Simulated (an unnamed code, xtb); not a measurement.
**Two structures of C2H5AlFGa**

We compare X, a singlet given by its coordinates, with Y, a singlet given by its coordinates. Both are isolated molecules in the gas phase, relaxed with PBE0-D3(BJ)/pcseg-1.

X (Å):

```xyz
10

C    -0.0121   -0.1002   -0.0464
C    -2.6960   -1.1153   -1.9931
Al   -0.8603   -1.1835   -1.4245
F     0.1605   -2.2073   -2.2937
Ga   -3.2574    0.0301   -3.5971
H     0.4510   -0.7343    0.7231
H    -0.7165    0.5752    0.4560
H     0.7984    0.5098   -0.4708
H    -3.3357   -0.7791   -1.1568
H    -3.0159   -2.1323   -2.2880
```

Close contacts (Å): C1–Al3 1.95, C2–Al3 1.92, C2–Ga5 2.05, Al3–F4 1.69, C1–H6 1.10, C1–H7 1.10, C1–H8 1.10, C2–H9 1.11, C2–H10 1.11.

Y (Å):

```yaml
atoms:
  - { symbol: C, position_ang: [0.5002, -1.8193, 0.0756] }
  - { symbol: C, position_ang: [0.2047, -0.4337, -0.5239] }
  - { symbol: Al, position_ang: [-1.5018, -0.1531, -1.3500] }
  - { symbol: F, position_ang: [-1.8893, 1.4332, -1.7642] }
  - { symbol: Ga, position_ang: [1.8738, 0.0188, -1.6753] }
  - { symbol: H, position_ang: [1.5779, -2.0662, 0.1306] }
  - { symbol: H, position_ang: [0.1238, -1.9169, 1.1023] }
  - { symbol: H, position_ang: [0.0381, -2.6253, -0.5102] }
  - { symbol: H, position_ang: [0.3413, 0.3783, 0.2204] }
  - { symbol: H, position_ang: [-2.5241, -1.2718, -1.8197] }
```

Close contacts (Å): C1–C2 1.54, C2–Al3 1.92, C2–Ga5 2.08, Al3–F4 1.68, C1–H6 1.11, C1–H7 1.10, C1–H8 1.10, C2–H9 1.11, Al3–H10 1.59.

Q: Which of the two would you expect CCSD(T)/def2-SVP + ΔMP2/def2-TZVPP electronic energies to favour?

A: Structure X; the calculation gives E(Y) − E(X) = +17.7 kcal/mol.

The same difference at several levels:

```json
{"level": "PBE0-D3(BJ)/pcseg-1", "geometry": "PBE0-D3(BJ)/pcseg-1", "E(Y) − E(X) (kcal/mol)": "+17.1", "departure from the last row (kcal/mol)": "−0.6", "job, with rough time for the two": "optimisation, 2.2 min"}
{"level": "HF/def2-SVP", "geometry": "PBE0-D3(BJ)/pcseg-1", "E(Y) − E(X) (kcal/mol)": "+17.5", "departure from the last row (kcal/mol)": "−0.2", "job, with rough time for the two": "part of the CCSD(T) run"}
{"level": "MP2/def2-SVP", "geometry": "PBE0-D3(BJ)/pcseg-1", "E(Y) − E(X) (kcal/mol)": "+16.1", "departure from the last row (kcal/mol)": "−1.6", "job, with rough time for the two": "part of the CCSD(T) run"}
{"level": "CCSD(T)/def2-SVP", "geometry": "PBE0-D3(BJ)/pcseg-1", "E(Y) − E(X) (kcal/mol)": "+15.6", "departure from the last row (kcal/mol)": "−2.1", "job, with rough time for the two": "single point"}
{"level": "CCSD(T)/def2-SVP + ΔMP2/def2-TZVPP", "geometry": "PBE0-D3(BJ)/pcseg-1", "E(Y) − E(X) (kcal/mol)": "+17.7", "departure from the last row (kcal/mol)": "", "job, with rough time for the two": "single point, 37 s"}
```

None of the levels shown reverses the order. The largest departure from CCSD(T)/def2-SVP + ΔMP2/def2-TZVPP is that of CCSD(T)/def2-SVP, 2.1 kcal/mol. Levels run at GFN2-xTB geometries aren't shown. The last row adds to CCSD(T) the change of the MP2 difference between the two basis sets, here +2.1 kcal/mol.

With harmonic frequencies from PBE0-D3(BJ)/pcseg-1 (ideal gas, rigid rotor, one conformer each, 298.15 K, 1 atm): on the last row, ΔE + ΔZPE = +17.4 kcal/mol. A mode under 50 cm⁻¹ makes harmonic enthalpies and free energies unreliable, so none is given.

The correlated steps freeze 17 core orbitals; the filled d shell of Ga is correlated, in a basis made for valence electrons. Programs: unnamed code; the last row on 2 threads of Arm Neoverse V2 on a shared host.

Time and hardware: 14 timed runs behind this (inputs of 10 atoms), on 2 threads of Arm Neoverse V2. The machines were shared, so the times are rough. The unnamed code was a development build.
